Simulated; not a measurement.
Input:

Input:
```yaml
crystal:
  periodic: [false, false, false]
  atoms:
    - {symbol: F, position_ang: [0.53220193, 0.61564674, -0.07009052]}
    - {symbol: H, position_ang: [0.09619833, 0.17871984, -0.90952633]}
    - {symbol: H, position_ang: [0.26272477, 0.23647941, 0.86225648]}
    - {symbol: F, position_ang: [-0.09754500, -0.26290312, 2.00853203]}
    - {symbol: H, position_ang: [0.23644486, 0.05854649, 2.82773869]}
    - {symbol: F, position_ang: [-0.46809945, -0.39142964, -1.93403716]}
    - {symbol: H, position_ang: [-0.29438533, -0.12557155, -2.82010798]}
basis:
  gaussian:
    orbitals: def2-TZVPD
hamiltonian:
  xc: {name: LC-wPBE}
total_charge: 1
output: {forces: true}
```

Problem. Which total energy does the run end on?

Solution. -301.60807 Eh (LC-wPBE/def2-TZVPD). The basis has 156 functions.
